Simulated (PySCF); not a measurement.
## What settings do to a single point of [Eu(NH)(H2O)]+

The sound run of [Eu(NH)(H2O)]+ (singlet in the valence; each metal's 4f electrons, 6 of them, lie in its core potential, out of spins and levels) uses PySCF 2.14.0, RKS PBE, Eu lcecp-1-SVP with ECP52, N def2-SVP, H def2-SVP, O def2-SVP; non-relativistic Hamiltonian with scalar-relativistic core potentials where named; density fitting; no spin-orbit coupling, grid (50, 194), threshold 1e-8 Eh and 55 cycles, at the relaxed geometry:

```xyz
6

Eu    0.0850    0.3584   -0.2510
N     1.3188   -0.1157    1.1134
H     2.0069   -0.3700    1.8366
O    -1.7915    0.1232    1.2199
H    -2.7663    0.2080    1.2128
H    -1.5397   -0.1364    2.1305
```

There Eu1 has a Mulliken charge of 0.86 e and the dipole about the centre of mass is 4.89 D. Each run below changes one thing and starts from free metal ions and neutral atoms unless it says otherwise; with 55 cycles, smearing, a level shift and second-order steps follow where DIIS fails, and their cycles count. Energy shifts count from the sound run. On f atoms grids over 110 angular points are at least (60, 302).

```json
{"change": "start from the bare core Hamiltonian, limit 84 cycles", "outcome": "converged", "cycles": "13", "energy shift (eV)": "0.0000", "largest force component (eV/Å)": "0.01", "charge on Eu1 (e)": "0.86", "dipole about the centre of mass (D)": "4.89"}
{"change": "spin (2S) set to 3, limit 75 cycles", "outcome": "refused", "cycles": "–", "energy shift (eV)": "–", "largest force component (eV/Å)": "–", "charge on Eu1 (e)": "–", "dipole about the centre of mass (D)": "–"}
```

(1) One further run converged with energy shift (eV) 1.63, largest force component (eV/Å) 4.31, charge on Eu1 (e) 0.97, dipole about the centre of mass (D) 5.41. Which change was it?
A. threshold 0.0001
B. all coordinates × 1.12
C. grid (99, 590)

(2) And the other changes listed?

Forces carry noise of the integration grid, about 0.01 to 0.03 eV/Å.

An lcecp potential fixes the number of 4f electrons, so in runs with it no electron can move into or out of that shell.

Results:

(1) B.

(2) 
```
          change    outcome  cycles  energy shift (eV)  largest force component (eV/Å)  charge on Eu1 (e)  dipole about the centre of mass (D)
threshold 0.0001  converged       9             0.0001                            0.02               0.86                                 4.92
  grid (99, 590)  converged      11            -0.0010                            0.01               0.86                                 4.89
```

Cost: 6 of the runs behind this (PySCF; inputs of 6 atoms) needed 2.7 to 66 s of wall time each (median 4.4 s), on 2 threads of Arm Neoverse V1. The hosts were shared with other jobs, which can slow a run.
